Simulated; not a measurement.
Reactions of C₂H₇InSi, SMILES `[InH2][CH]1C[SiH2]1`.

Computed with an electronic-structure code on PBE0-D4/def2-TZVP structures; ΔE is electronic, products minus reactants. CCSD(T)/CBS adds triple-zeta CCSD(T) − MP2 to the extrapolated MP2 energy (def2 sets, frozen cores). This one scheme is used for every species. DFT in def2-TZVPP. Elements past krypton have def2 core potentials. For Ge, In outer-core shells are correlated without core-valence functions, which leaves a few kJ/mol of doubt a bond. Scalar relativity is left out up to krypton. One conformer a species, not always the lowest.

```csv
reaction,HF/CBS(def2) (kcal/mol),PBE-D4 (kcal/mol)
`[InH2][CH]1C[SiH2]1` + NH₃ → `NC1C[SiH2]1` + `[InH3]`,14.0,17.6
`[InH2][CH]1C[SiH2]1` + `C=CC` → `C=C[CH2][InH2]` + `C1C[SiH2]1`,6.5,1.9
`[InH2][CH]1C[SiH2]1` + `CCNC` → `CC[N](C)[InH2]` + `C1C[SiH2]1`,-2.0,-5.3
`[InH2][CH]1C[SiH2]1` + H–F → `[F][InH2]` + `C1C[SiH2]1`,-25.6,-19.4
`[InH2][CH]1C[SiH2]1` + `C[NH][GeH3]` → `C[N]([GeH3])[InH2]` + `C1C[SiH2]1`,-7.0,-7.5
```

(1) Give the CCSD(T)/CBS values in the same order. (Best estimate.)

Largest T1 diagnostic: 0.016, for `[F][InH2]`.

Answers

(1) The program gave: 21.3, 2.9, -5.4, -17.0, -8.5 kcal/mol.

Wall times of runs on species here: PBE0-D4/def2-TZVP vibrational analysis (12 runs), 1.2 s to 3.2 min each. They ran on 2 to 8 threads of various AMD EPYC, Arm Neoverse and Intel Xeon processors (where recorded), plus one NVIDIA H100 GPU for one of the runs. Some shared hosts and GPUs; development build.
